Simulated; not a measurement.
A set of 12 reactions (hydrogenolysis), with CCSD(T)/CBS values in kJ/mol:

```
                                                              reaction     ΔE
    `[SiH3][N]([SiH3])[AlH][Cl]` + H₂ → `[AlH2][Cl]` + `[SiH3]N[SiH3]`   93.0
`N#[C][Sn]([C]#N)([C]#N)[C]#N` + H₂ → `N#[C][SnH]([C]#N)[C]#N` + `C#N`  -28.9
                                           `CCCCN` + H₂ → `CCCN` + CH₄  -68.5
                   `[BH2][GeH2][C](C)=N` + H₂ → `C[C](=N)[GeH3]` + BH₃  -21.4
                           `[NH2][GaH][Br]` + H₂ → `[NH2][GaH2]` + HBr  119.2
                       `C[CH2][SbH][OH]` + H₂ → `[CH3][SbH][OH]` + CH₄  -74.8
                                          `CCOBCl` + H₂ → `BOCC` + HCl   74.1
                                    `OC[AsH2]` + H₂ → `[AsH3]` + CH₃OH  -56.0
                     `C[O][AlH][SiH2]S` + H₂ → `[AlH2][SiH2]S` + CH₃OH  125.8
                          `O=[C](S)[GaH2]` + H₂ → `O=[CH][GaH2]` + H₂S   -0.9
     `[SiH3][SiH2][SiH2][GeH3]` + H₂ → `[SiH3][GeH3]` + `[SiH3][SiH3]`   -3.7
                   `F[SiH2][NH][AlH2]` + H₂ → `[AlH2][NH][SiH3]` + H–F  134.2
```

Isolated molecules relaxed with PBE0-D4/def2-TZVP; ΔE leaves out vibrations. CCSD(T)/CBS adds triple-zeta CCSD(T) − MP2 to the extrapolated MP2 energy (def2 sets, frozen cores). This one scheme is used for every species. DFT in def2-TZVPP. B3LYP here is the variant with VWN-RPA as its local correlation; programs differ in this. Elements past krypton have def2 core potentials. For As, Br, Ga, Ge, Sb, Sn outer-core shells are correlated without core-valence functions, which leaves a few kJ/mol of doubt a bond. Scalar relativity is left out up to krypton. Each species was taken in one conformer, which may not be the lowest.

Question: Give the mean, mean absolute and largest difference (level minus CCSD(T)/CBS, kJ/mol) for: PBE0-D4, B3LYP-D4, ωB97X-V, ωB97M-V, B2PLYP, PBE, PBE0, HF/def2-TZVPP, CCSD/def2-TZVPP, CCSD(T)/def2-TZVPP, HF/def2-QZVPP, SCS-MP2/def2-QZVPP, HF/CBS(def2), CCSD/CBS(def2). (An estimate is asked.)

Answer: the program gave:
```json
{"level": "PBE0-D4", "mean": "-1.8", "mean absolute": "4.8", "largest": "-9.8"}
{"level": "B3LYP-D4", "mean": "-1.4", "mean absolute": "3.5", "largest": "-7.8"}
{"level": "ωB97X-V", "mean": "-4.0", "mean absolute": "4.2", "largest": "-8.6"}
{"level": "ωB97M-V", "mean": "-2.9", "mean absolute": "3.7", "largest": "-8.5"}
{"level": "B2PLYP", "mean": "-5.2", "mean absolute": "5.8", "largest": "-12.7"}
{"level": "PBE", "mean": "-3.2", "mean absolute": "7.1", "largest": "-15.4"}
{"level": "PBE0", "mean": "-7.0", "mean absolute": "7.0", "largest": "-16.6"}
{"level": "HF/def2-TZVPP", "mean": "-23.0", "mean absolute": "23.2", "largest": "-40.5"}
{"level": "CCSD/def2-TZVPP", "mean": "-7.1", "mean absolute": "7.1", "largest": "-14.4"}
{"level": "CCSD(T)/def2-TZVPP", "mean": "-2.1", "mean absolute": "2.1", "largest": "-4.3"}
{"level": "HF/def2-QZVPP", "mean": "-23.1", "mean absolute": "23.5", "largest": "-41.4"}
{"level": "SCS-MP2/def2-QZVPP", "mean": "-0.6", "mean absolute": "2.6", "largest": "-8.3"}
{"level": "HF/CBS(def2)", "mean": "-23.1", "mean absolute": "23.6", "largest": "-41.5"}
{"level": "CCSD/CBS(def2)", "mean": "-5.1", "mean absolute": "5.1", "largest": "-10.1"}
```

The largest T1 diagnostic in the set is 0.017, for `O=[CH][GaH2]` (customary mark 0.02).

CCSD(T)/CBS is a level of theory with its own doubt, and the functionals carry their triple-zeta basis error, so these figures describe this set and don't rank the functionals.

Wall times of runs on species here (2 to 16 atoms): PBE0-D4/def2-TZVPP single point (35 runs), 0.05 to 15 s each on 2 to 8 threads, plus one NVIDIA H100 GPU for 3 of the runs; B97M-V/def2-TZVPP single point (30 runs), 0.15 to 21 s each on 2 to 8 threads, plus one NVIDIA H100 GPU for 2 of the runs; wB97X-V/def2-TZVPP single point (35 runs), 0.15 to 23 s each on 2 to 8 threads, plus one NVIDIA H100 GPU for 3 of the runs; wB97M-V/def2-TZVPP single point (35 runs), 0.15 to 16 s each on 2 to 8 threads, plus one NVIDIA H100 GPU for 3 of the runs; MP2/def2-QZVPP single point (22 runs), 5.5 to 27 s each on 2 to 8 threads, plus one NVIDIA H100 GPU for 3 of the runs; PBE0-D4/def2-TZVP vibrational analysis (29 runs), 0.15 s to 3.9 min each on 2 to 8 threads, plus one NVIDIA H100 GPU for one of the runs. They ran on various AMD EPYC, Arm Neoverse and Intel Xeon processors (where recorded). Some hosts and some GPUs were shared with other jobs. The program was a development build.
